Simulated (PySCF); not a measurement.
Here is a job for PySCF.
```python
from pyscf import gto, scf, dft

mol = gto.M(
    atom='''
O    -0.03282624    0.01563423    0.66000056
C     0.02426403   -0.01155629   -0.48784984
H     0.03481101    0.87705073   -1.19906748
H     0.08221469   -0.93278685   -1.15383796
''',
    basis='def2-svp',
    charge=1,
    spin=1,
    verbose=4,
)

mf = dft.UKS(mol)
mf.xc = 'pbe'
mf.kernel()
```

Question: What does this run give for the total energy, Mulliken (on the basis functions themselves) charges in atom order, number of basis functions, HOMO energy, nuclear repulsion energy?

Answer: 
| Item | Result |
|---|---|
| total energy | -113.8892 Eh |
| Mulliken (on the basis functions themselves) charges in atom order | O1 0.25, C2 0.21, H3 0.27, H4 0.27 |
| number of basis functions | 38 |
| HOMO energy | -16.95 eV |
| nuclear repulsion energy | 32.0965 Eh |

These values belong to the state on which the SCF converged, which isn't shown to be the lowest.
